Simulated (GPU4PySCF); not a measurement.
Cr(Bz)2 (C₁₂H₁₂Cr), SMILES [Cr].c1ccccc1.c1ccccc1 (of its parts, which are bonded in the computed structure), neutral, multiplicity 1.

Geometry: r2SCAN-D4/def2-TZVP. The spin state was assumed, not searched. The isomer is the one that the SMILES or the coordinates give; other isomers of the formula were not compared.

Two levels are set side by side: TDA-PBE/def2-SVPD (GPU4PySCF) and TDA-CAM-B3LYP/def2-SVPD (GPU4PySCF). Vertical, same geometry. The lowest singlet is HOMO→LUMO 100 % with PBE and HOMO→LUMO+1 99 % with the other functional; states are paired by order. Differences are taken from unrounded values.

| quantity | TDA-CAM-B3LYP |
|---|---|
| lowest singlet excitation (eV) | 3.24 |
| lowest triplet excitation (TDA) (eV) | 3.21 |

Task: What does TDA-PBE give, and how far is it from TDA-CAM-B3LYP? (Estimate from the structure and the level; the computed values follow.)

Result: 
| quantity | TDA-PBE | TDA-PBE minus TDA-CAM-B3LYP |
|---|---|---|
| lowest singlet excitation (eV) | 2.02 | -1.22 |
| lowest triplet excitation (TDA) (eV) | 1.92 | -1.30 |

A lower first singlet is the usual sign of a functional without exact exchange. Differences between two approximate levels are no errors against the true value.
